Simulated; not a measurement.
Reactions of C3H4AlF, SMILES `C#[C][Al]([CH3])[F]`.

Isolated molecules relaxed with PBE0-D4/def2-TZVP; ΔE leaves out vibrations. CBS: MP2 limit from def2 TZ/QZ plus the TZ coupled-cluster correction, frozen cores. This one scheme is used for every species. DFT in def2-TZVPP. For Se outer-core shells are correlated without core-valence functions, which leaves a few kJ/mol of doubt a bond. Scalar relativity is left out up to krypton. One conformer a species, not always the lowest.

```
                                                                        reaction  PBE0-D4 (kJ/mol)  ωB97X-V (kJ/mol)  r2SCAN-D4 (kJ/mol)  CCSD(T)/CBS(def2) (kJ/mol)
                    `C#[C][Al]([CH3])[F]` + CH₃SH → `C[S][Al]([CH3])[F]` + `C#C`               -46               -42                 -44                         -44
       `C#[C][Al]([CH3])[F]` + `F[CH2][ZnH]` → `C[CH](F)[ZnH]` + `C#[C][AlH][F]`                42                38                  43                          40
`C#[C][Al]([CH3])[F]` + `C[Se][Se][SiH3]` → `C[SiH2][Se][Se]C` + `C#[C][AlH][F]`                 1                 0                   3                           0
          `C#[C][Al]([CH3])[F]` + `N[SiH3]` → `[CH3][Al]([F])[NH][SiH3]` + `C#C`               -41               -43                 -42                         -45
```

Largest T1 diagnostic: 0.014, for `F[CH2][ZnH]`.

Wall times of runs on species here: PBE0-D4/def2-TZVP vibrational analysis (9 runs), 6 s to 3 min each. They ran on 2 to 4 threads of various AMD EPYC, Arm Neoverse and Intel Xeon processors (where recorded), plus one NVIDIA H100 GPU for one of the runs. Some shared hosts and GPUs; development build.
